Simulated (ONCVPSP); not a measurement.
## Building the ONCV potential for protactinium (PBE, scalar-relativistic).

Pa, optimised norm-conserving Vanderbilt (ONCV), made with ONCVPSP 4.0.1 (PBE, scalar-relativistic). Core [Xe] 4f14 5d10, reference 5f2 6s2 6p6 6d1 7s2. Waves: 6s+7s: rc 2.45 bohr, ncon 4, nbas 8, qcut 3.9 1/bohr, 2 projectors; 6p: rc 2.45 bohr, ncon 4, nbas 8, qcut 6.6 1/bohr, 2 projectors, debl 2.5 Ha; 6d: rc 4.00 bohr, ncon 4, nbas 9, qcut 3.5 1/bohr, 2 projectors, debl 3.6 Ha; 5f: rc 1.50 bohr, ncon 3, nbas 8, qcut 12.9 1/bohr, 2 projectors, debl 1.6 Ha. Local part: polynomial inside 1.15 bohr (lpopt 5, dvloc0 0 Ha). Core correction: Teter function, fcfact 1.75, rcfact 1.3.

Poles of the logarithmic derivatives, all-electron (AE) and pseudo (PS). Narrow ghost or core levels that the grid stepped over were put in at their known energies. s: poles at -1.5, 3.0 (AE) and -1.5, 2.7 (PS) Ha. p: poles at -0.4, 4.3 (AE) and -2.2, -0.4, 4.3 (PS) Ha. d: poles at 0.1, 1.5, 3.8 (AE) and 0.1, 1.5, 3.8 (PS) Ha. f: poles at 1.5 (AE) and 1.5 (PS) Ha. Test radii: s 2.49, p 2.49, d 4.06, f 1.52 bohr.

- Cutoffs needed: 50 Ha and 58 Ha (the cutoffs (Ha) at which the residual kinetic energy of the hardest occupied pseudo-wave falls to 1 and 0.1 mHa per electron)
- Ghost test: ghosts flagged at negative energy: s at -192.5 eV, p at -60.5 eV; GHOST(+) flagged for d at 92.2 eV; a true bound ghost makes a file unfit for plane-wave use
- Configuration tests: 1 of 4 tests not solved or not reliable
- rms error of d²Exc/dni dnj: 5.93 mHa without and 3.21 mHa with the model core

Run time: the ONCVPSP run behind this took 5.7 s of wall time on one thread (processor not recorded).
